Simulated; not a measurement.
Species: 2,3,3,3-tetrafluoropropene, C3H2F4 (charge 0, singlet). 
Structure (B3LYP-D3(BJ)/def2-TZVP minimum search):
```
C
C 1 1.3164
F 1 1.3411 2 122.78
H 2 1.0781 1 120.11 3 180.00
H 2 1.0803 4 119.42 1 180.00
C 1 1.5072 2 126.27 4 0.00
F 6 1.3412 1 111.25 2 0.00
F 6 1.3445 7 108.00 1 -122.11
F 6 1.3445 7 108.00 8 -115.77
```

Dipole moments at this geometry, in debye (magnitudes).

```tsv
level	program	dipole (D)
SVWN5/def2-TZVPD	unnamed code	2.13
BLYP/def2-TZVPD	unnamed code	2.10
revPBE/def2-TZVPD	unnamed code	2.02
r2SCAN/def2-TZVPD	unnamed code	2.13
B97M-V/def2-TZVPD	unnamed code	[?]
B3LYP/def2-TZVPD	unnamed code	2.26
PBE0/def2-TZVPD	unnamed code	2.24
BHLYP/def2-TZVPD	unnamed code	2.45
r2SCANh/def2-TZVPD	unnamed code	2.19
r2SCAN0/def2-TZVPD	unnamed code	2.28
HSE06/def2-TZVPD	unnamed code	2.23
CAM-B3LYP/def2-TZVPD	unnamed code	2.34
CCSD(T)/aug-cc-pVDZ	unnamed code	[?]
```

### Question
What belongs in the gaps?

### Answer

- B97M-V/def2-TZVPD, dipole (D): 2.13
- CCSD(T)/aug-cc-pVDZ, dipole (D): 2.26
